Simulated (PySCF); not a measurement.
Computed with delta-SCF UKS SCAN, pcX-2 on the ionised atom, pcseg-1 elsewhere, spin-free X2C in PySCF 2.14.0. Geometries: PBE0-D3(BJ)/def2-SVP; isolated species, one conformer each. Values against the vacuum level.

(1) Rank by computed C 1s binding energy, lowest first.
A. C5 in `[BH3-:1][S@+:2]([CH3:3])[CH2:4][CH2:5][F:6]`
B. C3 in `[F:1][CH2:2][CH2:3][SeH:4]`
C. Carbon in `C[Si](C)(C)P(F)F`
D. C6 in `[CH3:1][N:2]([CH3:3])[P:4]1(=[NH:5])[CH:6]=[CH:7]1`
E. C5 in `[N:1]#[C:2][C@H:3]([F:4])[CH2:5][SH:6]`

(2) Order these sites by rising F 1s binding energy.
A. Fluorine in `FP(F)P`
B. Fluorine in `N#C[C@H](F)CS`
C. Fluorine in `C[Si](C)(C)P(F)F`

(3) Rank by computed P 1s binding energy, lowest first.
A. Phosphorus in `C[Si](C)(C)P(F)F`
B. Phosphorus in `CN(C)P1(=N)C=C1`
C. Phosphorus in `FP(F)Br`
D. P2 in `[F:1][P:2]([F:3])[PH2:4]`

Answers

(1) C (290.29 eV), D (290.65 eV), B (291.54 eV), E (292.49 eV), A (293.49 eV).

The highest is bonded to F, C and 2 H, the lowest to 3 H and Si; the range is 3.20 eV.

(2) C (692.23 eV), A (692.97 eV), B (693.39 eV).

From the lowest up, the atoms are bonded to: P (692.23); P (692.97); C (693.39).

(3) B (2151.83 eV), A (2152.45 eV), D (2153.57 eV), C (2155.00 eV).

From the lowest up, the atoms are bonded to: N (double bond), N and 2 C (2151.83); 2 F and Si (2152.45); 2 F and P (2153.57); 2 F and Br (2155.00).

Timing: 7 timed runs behind this (inputs of 4 to 16 atoms) needed 5.3 s to 1.7 min of wall time each (median 44 s), on one thread of various AMD EPYC and Arm Neoverse processors (where recorded). Some hosts were shared, so the times are rough.
